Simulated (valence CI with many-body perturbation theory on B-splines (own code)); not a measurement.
Questions on Cm83+

Computed by valence CI with perturbative core correlation (CI+MBPT): three valence electrons over a frozen Dirac-Fock core [Ne], radial functions for each j: 11 s, 11 p, 10 d, 8 f, 5 g, 2 h, with the one-electron correlation potential Σ1, the two-electron term Σ2, the three-electron term Σ3, Breit, model QED; selected CI, second order for the rest, scaled by the run's own slope (own B-spline code, finite nucleus).

The last digits are not significant, and no measured levels were compared; by estimate large intervals hold to a few tenths of a per cent, small ones and those within an open d or f shell to about a per cent.

Levels are named by their leading jj configuration (3d3/2^4 stands for four electrons in 3d with j = 3/2), which in mixed levels can hold well under half, so a name can repeat and another be missing.

Rates and lifetimes use the calculated energies. Strong lines usually hold to 10 to 20 %, long lifetimes can be off by a factor of two.

(1) What is the ground level?

(2) Where does the other parity begin?

(3) Name the longest-lived excited levels whose lifetime is computed, and their main decay.

(4) What is the ionisation energy?

(5) How well does LS coupling describe the low levels?

(6) Among levels below 51744 × 10³ cm⁻¹, which E1 lines absorb most strongly from the ground level?

Results:

(1) (3s^2 3p1/2) J=1/2, composition 100 % 3s²3p ²P°, g = 0.630.

(2) At (3s 3p1/2^2) J=1/2, 2112.0 × 10³ cm⁻¹.

(3) (3s 3p3/2 3d5/2) J=9/2 at 27440 × 10³ cm⁻¹ lives 94.2 ps, mostly by M1 to (3s 3p1/2 3d5/2) J=7/2; (3s^2 3p3/2) J=3/2 at 10580 × 10³ cm⁻¹ lives 46.7 ps, mostly by E1 to (3s 3p1/2^2) J=1/2.

(4) 12946 eV; NIST lists 12950 ± 190 eV (theoretical).

(5) Among the lowest 20 levels the leading LS term, summed over configurations, holds 60 % on average. For single configurations the figures are 56 % in LS and 93 % in jj coupling. Terms mix most in the J = 3/2 level at 15364 × 10³ cm⁻¹, where the leading one holds 36 %.

(6) to (3s^2 3d3/2) J=3/2 at 0.7534 nm, f = 0.806; to (3s 3p1/2 3p3/2) J=1/2 at 0.7764 nm, f = 0.302; to (3s 3p1/2 4p1/2) J=3/2 at 0.1990 nm, f = 0.191.

The calculation behind this took 1.7 min of wall time on one thread of Arm Neoverse N1. The host was shared with other jobs, which can slow a run.
